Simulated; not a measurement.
Removal energies from the moscovium ion Mc28+, [Hg] 5f(5/2: 6, 7/2: 1), by Delta-SCF beside the eigenvalue of the level emptied. All-electron calculation, Dirac Kohn-Sham, BLYP, spin-unpolarised, spherical densities, finite nucleus; Fermi nuclear charge, rms radius of each element as measured or else 0.836 A^(1/3) + 0.57 fm. Program: a radial shooting solver on a logarithmic mesh with Libxc functionals. Sub-shells are occupied by j as written (lower j first in brackets).

| removed from | final configuration | Delta-SCF (eV) | -eigenvalue (eV) |
|---|---|---|---|
| 5f7/2 | [Hg] 5f(5/2: 6, 7/2: 0) | 784.95 | 765.99 |
| 5f5/2 | [Hg] 5f(5/2: 5, 7/2: 1) | 795.61 | 776.41 |
| 6s1/2 | [Xe] 4f14 5d10 5f(5/2: 6, 7/2: 1) 6s1 | 803.54 | 788.65 |
| 5d5/2 | [Xe] 4f14 5d(3/2: 4, 5/2: 5) 5f(5/2: 6, 7/2: 1) 6s2 | 1005.5 | 985.43 |

Cost: 5 timed runs behind this needed 0.13 to 0.14 s of wall time each (median 0.13 s), on one thread (processor not recorded).
